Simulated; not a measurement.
Consider the substitution at a C–Si bond: `FC(F)[SiH]1N=C1Cl` + `BCO` → `BCOC(F)F` + `ClC1=N[SiH2]1`.

Program: an electronic-structure code. Geometries: PBE0-D4/def2-TZVP. ΔE: electronic, gas phase. CBS: MP2 limit from def2 TZ/QZ plus the TZ coupled-cluster correction, frozen cores. DFT in def2-TZVPP. B3LYP here is the variant with VWN-RPA as its local correlation; programs differ in this. One conformer a species, not always the lowest. Close contacts that the SMILES don't draw, and that count in the energies: O···B 1.68 Å in `BCO`.

CCSD(T)/CBS gives -25.3 kJ/mol.

Another level gave -20.9 kJ/mol. Which?
A. BLYP/def2-TZVPP
B. B3LYP/def2-TZVPP
C. ωB97M-V/def2-TZVPP
D. BHLYP/def2-TZVPP

A. BLYP -20.9, ωB97M-V -25.3, BHLYP -45.6, B3LYP -30.0 kJ/mol.

What do rigid-rotor, harmonic-oscillator terms from PBE0-D4/def2-TZVP frequencies (298.15 K, 1 bar) make of the CCSD(T)/CBS value? (Estimate.)

The calculation gave: ΔZPE = -8.3 kJ/mol, ΔH = -34.2 kJ/mol, ΔS = -3 J/(mol·K), ΔG = -33.2 kJ/mol. Modes under 50 cm⁻¹ make the entropy rough.

Largest T1 diagnostic among the species: 0.015.

Leaving LDA and LC-ωPBE aside and taking each functional with its dispersion term where it has one, the values, not all of them listed here, spread over 32.3 kJ/mol, from BHLYP-D4 to PBE-D4. LDA lies −4.0 kJ/mol from PBE without D4. From r2SCAN to r2SCAN0 (25 % exact exchange), in def2-TZVPP and without D4, ΔE moves by −7.0 kJ/mol.

CCSD(T)/CBS has its own doubt, a few kJ/mol and more with outer-core shells, so smaller differences from it don't rank the levels.

Wall times of runs on species here (6 to 11 atoms): PBE-D4/def2-TZVPP single point (4 runs), 1.5 to 3.6 s each; BHLYP-D4/def2-TZVPP single point (4 runs), 1.7 to 5.5 s each; wB97M-V/def2-TZVPP single point (4 runs), 6.5 to 17 s each; CCSD(T)/def2-TZVPP single point (4 runs), 20 s to 6.1 min each. They ran on 2 to 4 threads of Arm Neoverse V1 or Arm Neoverse V2. The hosts were shared, and the program was a development build.
